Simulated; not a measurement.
Cl4Ga, quartet, geometry from GFN2-xTB of the parent state (such geometries of metal compounds can be far from the true shape) (a state made from the parent by changing its charge; the spin is typed, not shown lowest); PBE0/cc-pVDZ.

The input:
Input:
```yaml
crystal:
  periodic: [false, false, false]
  atoms:
    - {symbol: Ga, position_ang: [0.00000000, 0.00000000, -0.00000000]}
    - {symbol: Cl, position_ang: [1.71278737, -0.59908363, -1.19330116]}
    - {symbol: Cl, position_ang: [0.65537446, 0.49189976, 2.01122558]}
    - {symbol: Cl, position_ang: [-0.93767909, 1.73912871, -0.90149802]}
    - {symbol: Cl, position_ang: [-1.43048275, -1.63194484, 0.08357359]}
basis:
  gaussian:
    orbitals: cc-pVDZ
hamiltonian:
  xc: pbe0
magnetization: {spin_polarized: true, initial_magnetization: 3}
```

It wrote (shortened):

```
Functional definition: PBE0
1100 factors; integrals over basis functions are off by at most 3.5e-4 eV
mean field evaluation 1: about -102440.7752 eV, gradient 8.9e0 eV
mean field evaluation 2: about -102437.7306 eV, gradient 2.2e1 eV
mean field evaluation 4: about -102441.3703 eV, gradient 3.5e0 eV
mean field evaluation 8: about -102441.4677 eV, gradient 1.2e-1 eV
mean field evaluation 16: about -102441.5495 eV, gradient 2.1e-2 eV
mean field evaluation 32: about -102441.6409 eV, gradient 1.0e-1 eV
mean field evaluation 64: about -102441.2574 eV, gradient 2.3e-1 eV
mean field evaluation 96: about -102441.5496 eV, gradient 2.8e-3 eV
mean field evaluation 128: about -102441.5862 eV, gradient 8.2e-1 eV
mean field evaluation 160: about -102441.5968 eV, gradient 3.4e-1 eV
mean field -102441.64152353 eV, -3764.6608885512 hartree, gradient 2.1e-6 eV, S^2 3.759410; 11 other end points of the search recorded, 0 dependent functions left out
reference -102441.64154874 eV, -3764.6608894775 hartree; 51, 48 occupied and 48, 51 virtual orbitals, 1100 factors
Total energy: -102441.64154874 eV, -3764.6608894775 hartree
```
